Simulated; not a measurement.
Compare A (`CN([SiH3])[SiH2]O`) with its isomer B (`C[SiH2]O[SiH2]N`).

Gas-phase electronic energies from the program, PBE0-D4/def2-TZVP geometries. CCSD(T)/CBS adds triple-zeta CCSD(T) − MP2 to the extrapolated MP2 energy (def2 sets, frozen cores). DFT in def2-TZVPP. B3LYP here is the variant with VWN-RPA as its local correlation; programs differ in this. One conformer a species, not always the lowest.

Which isomer does CCSD(T)/CBS put lower? Give the gap. (Best estimate.)

Computed: B, by 34.2 kcal/mol.

Give E(B) − E(A) in kcal/mol with MP2/def2-TZVPP, HF/def2-TZVPP, r2SCAN-D4, PBE0-D4, B2PLYP, B3LYP, PBE-D4. (Best estimate.)

Computed: MP2/def2-TZVPP -33.9, HF/def2-TZVPP -37.3, r2SCAN-D4 -35.2, PBE0-D4 -33.2, B2PLYP -34.9, B3LYP -35.3, PBE-D4 -31.9. None reverses the order clearly.

Largest T1 diagnostic: 0.011.

In def2-TZVPP, CCSD(T) changes the Hartree–Fock value by +3.9 kcal/mol (the triples alone add +0.8 kcal/mol) and MP2 changes it by +3.4 kcal/mol. From PBE to PBE0 (25 % exact exchange), in def2-TZVPP and without D4, E(B) − E(A) moves by −1.1 kcal/mol.

Wall times of runs on species here: CCSD(T)/def2-TZVPP single point (2 runs), 11 s to 12 min each. They ran on 2 to 4 threads of AMD EPYC 7R13 or Arm Neoverse V2, plus one NVIDIA H100 GPU for one of the runs. Shared hosts and GPUs; development build.
